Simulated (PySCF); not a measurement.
Spectrum to structure. The calculation used TDDFT CAM-B3LYP/def2-SVPD, vertical, gas phase, core orbitals frozen in the response in PySCF. Geometries: GFN2-xTB, one conformer each.

```json
{"state": "S1", "λ (nm)": "224.2", "f": "0.023"}
{"state": "S2", "λ (nm)": "207.9", "f": "0.023"}
{"state": "S3", "λ (nm)": "199.5", "f": "0.0078"}
{"state": "S4", "λ (nm)": "191.9", "f": "0.054"}
{"state": "S5", "λ (nm)": "185.8", "f": "0.259"}
{"state": "S6", "λ (nm)": "176.3", "f": "0.013"}
{"state": "S7", "λ (nm)": "173.6", "f": "0.031"}
{"state": "S8", "λ (nm)": "171.5", "f": "0.020"}
```

Triplets computed (Tamm–Dancoff): 4.09, 5.22, 5.53 eV.

**Question.** Which structure fits? All have the formula C4H8OSSi.
A. `C=C(C=O)[SiH2]SC`
B. `C=C[SiH2]OC(C)=S`
C. `C=C1CCS[Si@@H]1O`
D. `CC#C[Si@@H](O)SC`
E. `C=CO[Si@@H](S)C=C`

**Answer.** C. Its S1 lies at 5.53 eV; the nearest of the others has S1 at 5.81 eV. S1 is HOMO→LUMO (75%), HOMO→LUMO+2 (10%). Löwdin shares by element: HOMO sulfur 69%, carbon 10% or more, silicon 8%; LUMO carbon 46% or more, silicon 13%, sulfur 10% (atoms not listed hold the other 31%). At the same level the other candidates give, for their lowest levels:
- `CC#C[Si@@H](O)SC`: 240 nm (f 0.002); 212 nm (f 0.001); 205 nm (f 0.021); 199 nm (f 0.027); 197 nm (f 0.002); T1 4.89 eV; HOMO -8.06, LUMO 0.44 eV
- `C=CO[Si@@H](S)C=C`: 213 nm (f 0.016); 198 nm (f 0.014); 192 nm (f 0.063); 184 nm (f 0.017); 182 nm (f 0.049); T1 4.28 eV; HOMO -8.53, LUMO 0.29 eV
- `C=C(C=O)[SiH2]SC`: 325 nm (f 0.002); 279 nm (f 0.018); 218 nm (f 0.008); 210 nm (f 0.019); 208 nm (f 0.092); T1 3.33 eV; HOMO -7.99, LUMO -1.07 eV
- `C=C[SiH2]OC(C)=S`: 367 nm (f 0.000); 222 nm (f 0.152); 201 nm (f 0.150); 197 nm (f 0.001); 194 nm (f 0.000); T1 3.02 eV; HOMO -7.96, LUMO -0.40 eV

Timing: 5 timed runs behind this (TDDFT CAM-B3LYP/def2-SVPD; inputs of 15 atoms) took 52 s to 2.4 min of wall time each (median 1.8 min), on one thread of various Arm Neoverse and Intel Xeon processors. The hosts were shared with other jobs, which can slow a run.
